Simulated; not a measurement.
Consider the ligand exchange at a B–S bond: `BSB` + `C=CS` → `BSC=C` + `BS`.

Computed with an electronic-structure code on PBE0-D4/def2-TZVP structures; ΔE is electronic, products minus reactants. CBS: MP2 limit from def2 TZ/QZ plus the TZ coupled-cluster correction, frozen cores. This one scheme is used for every species. DFT in def2-TZVPP. B3LYP here is the variant with VWN-RPA as its local correlation; programs differ in this. Each species was taken in one conformer, which may not be the lowest.

`BSB`:

```xyz
7

B     0.546    0.532    1.186
S     1.004    0.205   -0.520
B    -0.484   -0.519   -1.218
H    -0.545    0.259    1.574
H     1.376    1.023    1.886
H    -0.447   -0.833   -2.367
H    -1.451   -0.668   -0.540
```

`C=CS`:

Z-matrix (Å, degrees):
```
C
C 1 1.327
H 1 1.082 2 120.2
H 1 1.084 2 122.3 3 -180.0
S 2 1.751 1 123.6 3 179.8
H 2 1.084 1 120.9 3 -0.0
H 5 1.340 2 96.7 1 179.1
```

`BSC=C`:

```xyz
9

B    -1.277   -0.217    1.663
S     0.188   -0.780    0.876
C     0.312    0.186   -0.585
C     1.304    0.038   -1.451
H    -1.937    0.649    1.176
H    -1.554   -0.750    2.692
H    -0.480    0.914   -0.728
H     2.093   -0.691   -1.302
H     1.351    0.651   -2.343
```

`BS`:

```xyz
5

B     0.228   -0.322   -0.425
S    -1.025    0.109    0.741
H    -0.003   -1.271   -1.108
H     1.236    0.305   -0.513
H    -0.437    1.179    1.305
```

(1) Is it downhill or uphill in electronic energy at CCSD(T)/CBS, and by how much? (An estimate is asked.)

(2) What do these levels give: LDA (SPW92), B97M-V, B3LYP-D4, ωB97X-V, BLYP, r2SCAN0, HF/def2-SVP, MP2/def2-SVP, HF/def2-TZVPP, HF/def2-QZVPP, MP2/def2-QZVPP, SCS-MP2/def2-QZVPP? (Best estimate.)

Largest T1 diagnostic among the species: 0.015.

Answers

(1) The program gave: Downhill: ΔE = -41.2 kJ/mol.

(2) The program gave: LDA (SPW92) -54.1, B97M-V -46.3, B3LYP-D4 -44.1, ωB97X-V -40.8, BLYP -46.0, r2SCAN0 -43.8, HF/def2-SVP -33.8, MP2/def2-SVP -46.2, HF/def2-TZVPP -31.8, HF/def2-QZVPP -31.1, MP2/def2-QZVPP -40.8, SCS-MP2/def2-QZVPP -38.7 kJ/mol.

Leaving LDA and LC-ωPBE aside and taking each functional with its dispersion term where it has one, the values, not all of them listed here, spread over 8.5 kJ/mol, from PBE-D4 to BHLYP-D4. LDA lies −5.7 kJ/mol from PBE without D4. From PBE to PBE0 (25 % exact exchange), in def2-TZVPP and without D4, ΔE moves by +3.9 kJ/mol.

Wall times of runs on species here (5 to 9 atoms): CCSD(T)/def2-SVP single point (4 runs), 0.3 to 2.5 s each on 2 to 4 threads; PBE0-D4/def2-TZVPP single point (4 runs), 0.55 to 2.6 s each on 2 to 4 threads; LC-wPBE/def2-TZVPP single point (3 runs), 0.7 to 2.4 s each on 2 to 4 threads; B97M-V/def2-TZVPP single point (4 runs), 1.8 to 7 s each on 2 to 4 threads; MP2/def2-QZVPP single point (2 runs), 8.5 to 18 s each on 2 threads; CCSD(T)/def2-QZVPP single point (2 runs), 12 s to 5.6 min each on 2 to 4 threads. They ran on various AMD EPYC, Arm Neoverse and Intel Xeon processors. The hosts were shared with other jobs. The program was a development build.
